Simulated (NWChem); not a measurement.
## BH2O2F (SMILES OB(O)F): the vertical ionisation energy from total energies

The species is BH2O2F (6 atoms), meant as a singlet with charge 0. As SMILES, `OB(O)F`. The shape is that of a PBE0-D4/def2-TZVP optimisation. This is one conformer, not always the lowest.

Both states at this one shape; open shells run unrestricted unless said. 1 Eh = 27.2114 eV.

```tsv
level	program	singlet BH2O2F (Eh)	doublet BH2O2F+ (Eh)
MP2/6-311+G**, 4 core orbitals frozen	NWChem	-275.975935	-275.491350
MP2/6-311++G(2d,2p), 4 core orbitals frozen	NWChem	-276.046106	-275.556588
```

Task: Work out the vertical ionisation energy at each level.

Result: 
1. MP2/6-311+G**: -275.491350 − (-275.975935) = 0.484585 Eh = 13.19 eV.
2. MP2/6-311++G(2d,2p): -275.556588 − (-276.046106) = 0.489518 Eh = 13.32 eV.

No measured value is set beside it here; the levels span 13.19 to 13.32 eV.

Timing: 4 timed runs behind this (inputs of 6 atoms) needed 20 s to 2.5 min of wall time each, on one thread of Intel Xeon Platinum 8375C (Ice Lake). Launch command of the longest: `nwchem input.nw > input.out`. The hosts were shared with other jobs.
